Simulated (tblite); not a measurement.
Computed values, GFN2-xTB/tblite, gas phase, harmonic and unscaled. The method is semi-empirical: single wavenumbers can be off by several per cent or more. Modes of hydrogen on silicon and sulfur can be 10 to 20 % off. One conformer each. Thermal functions are those of the rigid rotor and harmonic oscillator, without mixing of conformers.

Task: Order these by their zero-point energy, highest first (kJ/mol).
A. `C(F)(=C1[SiH2]OCC1)F`
B. `C=N[Si@@H](S)N([SiH3])[SiH3]`
C. `[O+]#CC(F)(F)C(F)(F)Cl`
D. `O=c1cc1S`
E. `Cc1nnc([SiH3])s1`
F. `C#CC1=C(F)CC1=O`
G. `C1[Si@@H](Cl)[C@H](OC=O)C=CC1`

Result: G (364.8), B (267.7), A (242.2), E (218.1), F (178.1), D (96.6), C (76.3).

```json
{"SMILES": "O=CO[C@@H]1C=CCC[Si@H]1Cl", "atoms": "19", "mass (u)": "176.01", "symmetry number": "1", "modes under 300 cm⁻¹": "8", "ZPE (kJ/mol)": "364.8", "S translation (J/(mol K))": "173.3", "S rotation": "127.3", "S vibration": "126.3", "S": "426.9", "Cp": "172.6"}
{"SMILES": "C=N[Si@@H](S)N([SiH3])[SiH3]", "atoms": "17", "mass (u)": "165.99", "symmetry number": "1", "modes under 300 cm⁻¹": "11", "ZPE (kJ/mol)": "267.7", "S translation (J/(mol K))": "172.6", "S rotation": "126.0", "S vibration": "174.1", "S": "472.8", "Cp": "198.5"}
{"SMILES": "FC(F)=C1CCO[SiH2]1", "atoms": "14", "mass (u)": "136.02", "symmetry number": "1", "modes under 300 cm⁻¹": "5", "ZPE (kJ/mol)": "242.2", "S translation (J/(mol K))": "170.1", "S rotation": "121.0", "S vibration": "89.0", "S": "380.1", "Cp": "137.7"}
{"SMILES": "Cc1nnc([SiH3])s1", "atoms": "13", "mass (u)": "130.00", "symmetry number": "1", "modes under 300 cm⁻¹": "6", "ZPE (kJ/mol)": "218.1", "S translation (J/(mol K))": "169.6", "S rotation": "119.0", "S vibration": "97.2", "S": "385.8", "Cp": "134.2"}
{"SMILES": "C#CC1=C(F)CC1=O", "atoms": "11", "mass (u)": "110.02", "symmetry number": "1", "modes under 300 cm⁻¹": "3", "ZPE (kJ/mol)": "178.1", "S translation (J/(mol K))": "167.5", "S rotation": "118.6", "S vibration": "69.1", "S": "355.3", "Cp": "117.6"}
{"SMILES": "O=c1cc1S", "atoms": "7", "mass (u)": "85.98", "symmetry number": "1", "modes under 300 cm⁻¹": "2", "ZPE (kJ/mol)": "96.6", "S translation (J/(mol K))": "164.4", "S rotation": "108.9", "S vibration": "31.4", "S": "304.8", "Cp": "80.6"}
{"SMILES": "[O+]#CC(F)(F)C(F)(F)Cl", "atoms": "9", "mass (u)": "162.96", "symmetry number": "1", "modes under 300 cm⁻¹": "7", "ZPE (kJ/mol)": "76.3", "S translation (J/(mol K))": "172.4", "S rotation": "122.5", "S vibration": "108.1", "S": "403.0", "Cp": "136.1"}
```

Entropies and Cp are for 298.15 K and 1 bar.

Time and hardware: 6 of the runs behind this (GFN2-xTB harmonic vibrations; inputs of 7 to 19 atoms) needed 0.17 to 2.2 s of wall time each (median 0.57 s), on one thread of various Arm Neoverse and Intel Xeon processors. The hosts were shared with other jobs, which can slow a run.
